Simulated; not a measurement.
Total energies of GeH2Me(OiPr) (C₄H₁₂GeO) from the program at PBE0-D4/def2-TZVP, gas phase (1 Eh = 27.2114 eV = 2625.5 kJ/mol). The reference geometry is relaxed at PBE0-D4/def2-SVP.

```xyz
18

Ge    0.596    0.868    1.370
H     0.835   -0.235    2.427
H     1.955    1.345    0.804
C    -0.479    2.315    2.081
H    -1.454    1.925    2.409
H    -0.647    3.074    1.303
H     0.021    2.787    2.939
O    -0.360    0.221    0.007
C     0.204   -0.619   -0.977
C    -0.705   -0.564   -2.191
C     0.383   -2.038   -0.456
H     1.203   -0.230   -1.274
H    -1.707   -0.936   -1.925
H    -0.309   -1.177   -3.015
H    -0.810    0.473   -2.541
H     1.060   -2.064    0.412
H    -0.589   -2.449   -0.141
H     0.806   -2.695   -1.231
```

```csv
state,geometry,energy (Eh)
charge 0 singlet,reference,-2311.45446
charge 1 doublet,reference,-2311.10969
free Ge atom (triplet),–,-2076.65516
free H atom (doublet),–,-0.50104
free C atom (triplet),–,-37.80537
free O atom (triplet),–,-75.01860
```

(1) Work out the vertical ionisation energy to the doublet.

(2) What is the binding energy per atom against free atoms?

(1) E(charge 1 doublet) − E(charge 0 singlet) = -2311.10969 − (-2311.45446) = 0.34477 Eh = 9.38 eV. For comparison, −ε of the highest occupied level is 7.49 eV at this level, 1.89 eV less.

(2) Atoms: 1 × (-2076.65516) + 12 × (-0.50104) + 4 × (-37.80537) + 1 × (-75.01860) = -2308.90772 Eh. Binding: -2308.90772 − (-2311.45446) = 2.54674 Eh = 69.30 eV, or 3.85 eV for each of 18 atoms (no zero-point energy, no counterpoise term).

Time and hardware: of two timed runs behind this (PBE0-D4/def2-TZVP single point; inputs of 18 atoms), the shorter took 6 s of wall time and the longer 15 s, on 4 threads of Arm Neoverse V1. Launch command: `dft run in.yaml --threads 4 --pin off --events-out ev --progress --plain --max-ram 4787MiB`. The hosts were shared, and the program was a development build.
